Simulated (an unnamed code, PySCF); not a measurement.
B(F)(OH)2(NH3) (BFH₅NO₂), SMILES N.FB(O)O (of its parts, which are bonded in the computed structure), neutral, multiplicity 1. Atoms are numbered in the order given.

```xyz
10

B     -0.2290    -0.1324     0.0985
F      0.0741     1.2320     0.1806
O     -0.0951    -0.8107     1.3358
H      0.2362    -0.2050     2.0081
O     -1.3594    -0.4763    -0.6765
H     -2.0963    -0.6792    -0.0901
N      1.0346    -0.6959    -0.9178
H      0.9873    -1.7151    -0.9641
H      1.9558    -0.4187    -0.5751
H      0.9017    -0.3210    -1.8595
```

Coordinates come from a B3LYP-D3(BJ)/def2-SVP optimisation. The structure was generated by enumeration; whether it is a known compound was not checked. The values are those of a single conformer.

Two levels are set side by side: PBE-D3(BJ)/def2-SVP (unnamed code) and B3LYP-D3(BJ)/def2-SVP (unnamed code). Each level has its own optimised geometry; the coordinates shown are those of the second. Frequencies come from the Hessian of PySCF at each geometry. Differences are taken from unrounded values.

```
quantity                            B3LYP-D3(BJ)
----------------------------------  ------------
mean bond length (Å)                       1.215
bond B1–F2 (Å)                             1.400
bond B1–O3 (Å)                             1.417
bond B1–O5 (Å)                             1.413
bond B1–N7 (Å)                             1.717
bond O3–H4 (Å)                             0.964
bond O5–H6 (Å)                             0.963
bond N7–H8 (Å)                             1.021
bond N7–H9 (Å)                             1.021
bond N7–H10 (Å)                            1.022
highest harmonic wavenumber (cm⁻¹)          3882
mean harmonic wavenumber (cm⁻¹)             1372
zero-point energy (kcal/mol)               47.09
```

Task: What does PBE-D3(BJ) give, and how far is it from B3LYP-D3(BJ)? (An estimate is asked for; the answer gives what the named calculation found.)

Result: 
```tsv
quantity	PBE-D3(BJ)	PBE-D3(BJ) minus B3LYP-D3(BJ)
mean bond length (Å)	1.223	0.008
bond B1–F2 (Å)	1.410	0.010
bond B1–O3 (Å)	1.426	0.009
bond B1–O5 (Å)	1.422	0.009
bond B1–N7 (Å)	1.720	0.003
bond O3–H4 (Å)	0.972	0.008
bond O5–H6 (Å)	0.972	0.008
bond N7–H8 (Å)	1.028	0.007
bond N7–H9 (Å)	1.028	0.007
bond N7–H10 (Å)	1.029	0.007
highest harmonic wavenumber (cm⁻¹)	3778	-104
mean harmonic wavenumber (cm⁻¹)	1336	-36
zero-point energy (kcal/mol)	45.84	-1.25
```

GGA bonds tend to be longer and softer than those of functionals with exact exchange. Differences between two approximate levels are no errors against the true value.
